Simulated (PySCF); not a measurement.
This PySCF input asks for the NMR shieldings of `C(=C)PC1CCCC1`, C7H13P; the geometry comes from GFN2-xTB.

```python
import basis_set_exchange as bse
import numpy as np
from pyscf import gto, dft
from pyscf.prop import nmr

atoms = """
C     3.696008    0.241619    0.497078
C     2.652818    0.365574   -0.307767
P     1.473010   -0.958547   -0.695736
C    -0.047962   -0.201954    0.087630
C    -1.159889   -1.236746    0.252738
C    -2.414291   -0.386424    0.456210
C    -2.173054    0.902085   -0.352142
C    -0.703149    0.858414   -0.800480
H     3.893810   -0.675901    1.028430
H     4.397954    1.045312    0.654616
H     2.484212    1.285928   -0.855679
H     1.796377   -1.755482    0.411373
H     0.214395    0.227928    1.061326
H    -1.244924   -1.826181   -0.663305
H    -0.977564   -1.919388    1.082326
H    -2.529847   -0.150116    1.514885
H    -3.312653   -0.909439    0.131542
H    -2.838137    0.958411   -1.213101
H    -2.361218    1.779716    0.265926
H    -0.637412    0.542591   -1.844576
H    -0.217403    1.829544   -0.711766
"""
names = dict.fromkeys(["C", "P", "H"], "pcSseg-1")
basis = {el: gto.basis.parse(bse.get_basis(n, elements=[el], fmt="nwchem")) for el, n in names.items()}
mol = gto.M(atom=atoms, basis=basis, charge=0, verbose=0)
mf = dft.RKS(mol, xc="PBE0")
mf.grids.level = 2
mf.grids.alignment = dft.numint.BLKSIZE   # the property module wants whole blocks of grid points
mf.conv_tol = 1e-9
mf.kernel()

calc = nmr.RKS(mf)   # GIAO
C = mf.mo_coeff
Co = C[:, mf.mo_occ > 0]
resp = mf.gen_response(singlet=True, hermi=2)
def vind(x):   # induced exchange potential for any number of trial vectors
    d = np.einsum("pi,xij,qj->xpq", C, 2 * x.reshape(-1, C.shape[1], Co.shape[1]), Co, optimize=True)
    return np.einsum("xpq,pi,qj->xij", resp(d - d.transpose(0, 2, 1)), C, Co, optimize=True).ravel()
mo1, _ = nmr.rhf.solve_mo1(calc, with_cphf=vind)
sigma = calc.kernel(mo1)
for i, s in enumerate(sigma):   # ppm
    print("%2d %-2s %9.2f" % (i, mol.atom_pure_symbol(i), np.trace(s) / 3))
```

Task: What are the results?

Result: 
```
 0 C      57.75
 1 C      40.43
 2 P     372.31
 3 C     143.95
 4 C     149.83
 5 C     158.81
 6 C     159.95
 7 C     151.95
 8 H      25.75
 9 H      25.91
10 H      25.18
11 H      27.60
12 H      29.69
13 H      30.49
14 H      29.90
15 H      30.03
16 H      29.85
17 H      29.85
18 H      29.88
19 H      30.39
20 H      29.70
```

These numbers come from an equivalent density-fitted implementation of the same equations, which agrees with the script to about 0.01 ppm for H and up to a few tenths of a ppm for heavy atoms, so last digits may differ.

Size and cost of the density-fitted run: 208 basis functions, about 100 core-seconds.
